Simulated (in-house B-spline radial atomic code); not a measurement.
Ionisation energies along the 53-electron series, configuration [Kr] 4d10 4f7, as differences of self-consistent energies. Dirac energy differences include first-order Breit, QED and recoil terms. NIST's values go from ground level to ground level; the uncertainty of those that are theory runs from under 0.1 % in few-electron ions to several per cent in heavy many-electron ones. Computed with an all-electron radial atomic-structure program (B-spline basis): Dirac-Hartree-Fock, average of the configuration, finite nuclei.

For ions that NIST doesn't list, the configuration is carried over from the isoelectronic series.

```
  ion  configuration after  ionisation energy (eV)  IE/(q+1)² (eV)  Breit and QED recoil part (eV)  tabulated value (eV)  computed minus tabulated (eV)
Ac36+        [Kr] 4d10 4f6                  1528.8          1.1168                         -0.1676                  1530                           -1.2
Th37+        [Kr] 4d10 4f6                       ?               ?                               ?                     ?                              ?
Pa38+        [Kr] 4d10 4f6                  1683.5          1.1069                        -0.22963                  1670                           13.5
 U39+        [Kr] 4d10 4f6                  1763.5          1.1022                        -0.26361                  1750                           13.5
Np40+        [Kr] 4d10 4f6                  1845.1          1.0976                        -0.29953                  1820                           25.1
Pu41+        [Kr] 4d10 4f6                       ?               ?                               ?                     ?                              ?
Am42+        [Kr] 4d10 4f6                  2013.6           1.089                        -0.37769                  1980                           33.6
Cm43+        [Kr] 4d10 4f6                  2100.4          1.0849                        -0.41988                  2060                           40.4
Bk44+        [Kr] 4d10 4f6                  2188.9          1.0809                        -0.46429                  2140                           48.9
Cf45+        [Kr] 4d10 4f6                  2279.1          1.0771                        -0.51093                  2220                           59.1
Es46+        [Kr] 4d10 4f6                  2371.0          1.0733                        -0.55983                  2300                           71.0
Fm47+        [Kr] 4d10 4f6                  2464.6          1.0697                        -0.61106                  2390                           74.6
Md48+        [Kr] 4d10 4f6                  2560.0          1.0662                        -0.66463                  2480                           80.0
No49+        [Kr] 4d10 4f6                       ?               ?                               ?                     ?                              ?
Lr50+        [Kr] 4d10 4f6                  2755.8          1.0595                        -0.77906                  2670                           85.8
Rf51+        [Kr] 4d10 4f6                  2856.3          1.0563                        -0.83998                     -                              -
```

(1) Fill in the row of Th37+.

(2) Fill in the row of Pu41+.

(3) Fill in the row of No49+.

Where a p, d or f electron is removed, the computed value is a mean over both j, so part of the spin-orbit splitting enters the gap to the tabulated one, beside averaging over terms, missing correlation and the tabulated value's own uncertainty.

Results:

(1) ionisation energy (eV): 1605.3; IE/(q+1)² (eV): 1.1117; Breit and QED recoil part (eV): -0.19767; tabulated value (eV): 1600; computed minus tabulated (eV): 5.3.

(2) ionisation energy (eV): 1928.5; IE/(q+1)² (eV): 1.0933; Breit and QED recoil part (eV): -0.33758; tabulated value (eV): 1890; computed minus tabulated (eV): 38.5.

(3) ionisation energy (eV): 2657.0; IE/(q+1)² (eV): 1.0628; Breit and QED recoil part (eV): -0.72061; tabulated value (eV): 2570; computed minus tabulated (eV): 87.0.

Timing: 32 timed runs behind this took 0.53 to 1.9 s of wall time each (median 0.89 s), on one thread (processor not recorded).
